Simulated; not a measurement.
Reactions of CH7BFNOSi (`NBOC[SiH2]F`).

Gas-phase electronic energies from the program, PBE0-D4/def2-TZVP geometries. CBS: MP2 limit from def2 TZ/QZ plus the TZ coupled-cluster correction, frozen cores. This one scheme is used for every species. DFT in def2-TZVPP. For Br outer-core shells are correlated without core-valence functions, which leaves a few kJ/mol of doubt a bond. Scalar relativity is left out up to krypton. One conformer a species, not always the lowest.

```csv
reaction,CCSD(T)/CBS(def2) (kcal/mol)
`NBOC[SiH2]F` + `OCF` → `NBOCF` + `OC[SiH2]F`,1.4
`NBOC[SiH2]F` + `CNC` → `CN(C)BN` + `OC[SiH2]F`,4.5
`NBOC[SiH2]F` → `NBOCF` + `[SiH2]`,95.7
`NBOC[SiH2]F` → `NC(F)([SiH3])BO`,70.3
`NBOC[SiH2]F` + `CBr` → `NBBr` + `COC[SiH2]F`,?
`NBOC[SiH2]F` → `BN[Si](C)(O)F`,-44.7
`NBOC[SiH2]F` + `[SiH3]Cl` → `F[SiH2]C[SiH2]Cl` + `NBO`,?
```

Fill in the missing values. (Estimate.)

The program gave: `NBOC[SiH2]F` + `CBr` → `NBBr` + `COC[SiH2]F`: +15.3 kcal/mol; `NBOC[SiH2]F` + `[SiH3]Cl` → `F[SiH2]C[SiH2]Cl` + `NBO`: -30.8 kcal/mol.

Largest T1 diagnostic: 0.014, for `[SiH2]`.

Wall-clock times of runs on species here: PBE0-D4/def2-TZVP vibrational analysis (10 runs), 0.9 s to 3 min each. They ran on 2 to 4 threads of Arm Neoverse V1 or Arm Neoverse V2 (where recorded). Some shared hosts; development build.
